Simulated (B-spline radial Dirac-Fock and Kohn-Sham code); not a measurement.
Calculated with an atomic code on a B-spline grid, using relaxed Dirac-Fock hole states (ΔSCF) with Breit and QED corrections and a finite nucleus. No correlation.

Question: An atom or ion in its tabulated ground configuration has these computed binding energies (the last is its least bound level). Which is it?

```tsv
level	binding energy (eV)
1s	53875.0
2s	11819.4
2p1/2	11408.7
2p3/2	10699.9
3s	4715.1
3p	4462.1
```

Answer: Gd⁵⁰⁺: Z = 64 with 14 electrons, [Ne] 3s2 3p2. The hydrogen-like estimate √(E/Ry) = 62.9 for the K level lies 1.1 below Z (screening lowers it, relativity raises it); the outermost level, at 4462.1 eV, fixes the charge.

Question: An atom or ion in its tabulated ground configuration has these computed binding energies (the last is its least bound level). Which is it?

| level | binding energy (eV) |
| --- | --- |
| 2s | 28912.1 |
| 3p3/2 | 6701.7 |
| 3d3/2 | 6049.0 |
| 3d5/2 | 5786.7 |
| 4p3/2 | 2608.3 |
| 4d5/2 | 2228.3 |
| 5s | 1549.8 |

Answer: Fm³⁸⁺: Z = 100 with 62 electrons, [Kr] 4d10 4f14 5s2.

Question: An atom or ion in its tabulated ground configuration has these computed binding energies (the last is its least bound level). Which is it?

```tsv
level	binding energy (eV)
1s	67323.9
2s	13228.5
3p1/2	4226.8
3p3/2	3959.4
3d3/2	3583.5
3d5/2	3525.8
4p	1964.5
```

Answer: Hf⁴¹⁺: Z = 72 with 31 electrons, [Ar] 3d10 4s2 4p1. The hydrogen-like estimate √(E/Ry) = 70.3 for the K level lies 1.7 below Z (screening lowers it, relativity raises it); the outermost level, at 1964.5 eV, fixes the charge.

Question: Identify the element and charge state from the binding energies below (tabulated ground configuration; the least bound level is included).

```csv
level,binding energy (eV)
1s,52279.3
2p3/2,7800.3
3p1/2,2055.5
4s,679.4
4d3/2,427.3
4f,266.3
5s,265.2
```

Answer: Tb¹³⁺: Z = 65 with 52 electrons, [Kr] 4d10 4f4 5s2. The hydrogen-like estimate √(E/Ry) = 62.0 for the K level lies 3.0 below Z (screening lowers it, relativity raises it); the outermost level, at 265.2 eV, fixes the charge.

Question: Identify the element and charge state from the binding energies below (tabulated ground configuration; the least bound level is included).

```csv
level,binding energy (eV)
K,105563.4
L1,24795.0
L2,24156.5
L3,21352.7
M1,10122.9
```

Answer: Rn⁷⁴⁺: Z = 86 with 12 electrons, [Ne] 3s2. The hydrogen-like estimate √(E/Ry) = 88.1 for the K level lies 2.1 above Z (screening lowers it, relativity raises it); the outermost level, at 10122.9 eV, fixes the charge.
